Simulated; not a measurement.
All-electron atom: Zn3+ in [Ar] 3d7 4p2 (not the ground configuration). Calculated with a radial shooting solver on a logarithmic mesh with Libxc functionals: Dirac Kohn-Sham, exchange-only PBE, spin-unpolarised, spherical densities, point nucleus; open shells fill j = l - 1/2 first.

X-ray form factor f0, the Fourier transform of the density (f0(0) = 27):

| sin(theta)/lambda (1/angstrom) | f0 (electrons) |
|---|---|
| 0.05 | 26.643 |
| 0.1 | 25.670 |
| 0.15 | 24.312 |
| 0.2 | 22.796 |
| 0.25 | 21.268 |
| 0.3 | 19.786 |
| 0.4 | 17.002 |
| 0.5 | 14.486 |
| 0.6 | 12.322 |
| 0.8 | 9.221 |
| 1 | 7.467 |
| 1.25 | 6.279 |
| 1.5 | 5.481 |
| 2 | 4.084 |

The calculation behind this took 0.15 s of wall time on one thread (processor not recorded).
